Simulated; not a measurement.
Values are calculated unless marked as measured or tabulated.
All-electron atom: O V in [He] 2s2 (the NIST ground configuration). Code: a radial shooting solver on a logarithmic mesh with Libxc functionals. Model: non-relativistic Kohn-Sham, PBE, spin-polarised, spherical densities, point nucleus.

Normalised radial functions P(r) = r R(r), r in bohr:

```
   r/bohr * 2s (the largest magnitude, 1.1, reaches the edge; | marks zero)
  0.01863                             |    *
  0.02275                             |     *
  0.02757                             |      *
  0.03367                             |       *
  0.04113                             |        *
  0.04983                             |         *
  0.06086                             |          *
  0.07434                             |           *
  0.09007                             |            *
     0.11                             |            *
   0.1344                             |           *
   0.1641                             |         *
   0.1989                             |      *
   0.2429                             |  *
   0.2967                          *  |
   0.3595                    *        |
   0.4391              *              |
   0.5363        *                    |
   0.6498   *                         |
   0.7936  *                          |
   0.9694    *                        |
    1.184         *                   |
    1.435               *             |
    1.752                    *        |
     2.14                         *   |
    2.593                           * |
    3.167                             *
```

2s: eigenvalue -102.64 eV, 1 radial node at r = 0.272 bohr, <r> = 0.932 bohr, 90 % of the charge inside 1.43 bohr.

Timing: the calculation behind this took 0.08 s of wall time on one thread (processor not recorded).
